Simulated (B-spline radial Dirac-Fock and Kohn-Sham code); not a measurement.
These are calculated numbers from an atomic code on a B-spline grid; the model is Dirac-Fock orbitals of the configuration average with a finite nucleus.

**Question.** This computed X-ray form factor belongs to an atom or ion in its tabulated ground configuration. Which?

| sin θ/λ (Å⁻¹) | f₀ |
| --- | --- |
| 0.15 | 32.832 |
| 0.2 | 32.702 |
| 0.4 | 31.837 |
| 1.2 | 24.855 |
| 1.6 | 20.974 |
| 1.8 | 19.221 |
| 2 | 17.624 |
| 4 | 7.891 |
| 6 | 4.942 |

**Answer.** Ac⁵⁶⁺, with 33 electrons in [Ar] 3d10 4s2 4p3. f₀ tends to the number of electrons as s goes to zero, which the first rows give only roughly, and the rate of fall reflects the nuclear charge, 89.

**Question.** This computed X-ray form factor belongs to an atom or ion in its tabulated ground configuration. Which?

```
sin θ/λ (Å⁻¹)      f₀
         0.05  28.993
         0.25  28.818
          0.4  28.538
          0.6  27.976
          0.8  27.221
          0.9  26.779
          1.2  25.239
          1.8  21.563
            6   5.948
```

**Answer.** No⁷³⁺, with 29 electrons in [Ar] 3d10 4s1. f₀ tends to the number of electrons as s goes to zero, which the first rows give only roughly, and the rate of fall reflects the nuclear charge, 102.

**Question.** This computed X-ray form factor belongs to an atom or ion in its tabulated ground configuration. Which?

```
sin θ/λ (Å⁻¹)      f₀
         0.05  25.971
          0.1  25.886
          0.2  25.547
         0.25  25.298
         0.45  23.819
          0.6  22.299
          0.7  21.148
          1.2  14.954
          1.4  12.746
```

**Answer.** Xe²⁸⁺, with 26 electrons in [Ar] 3d8. f₀ tends to the number of electrons as s goes to zero, which the first rows give only roughly, and the rate of fall reflects the nuclear charge, 54.
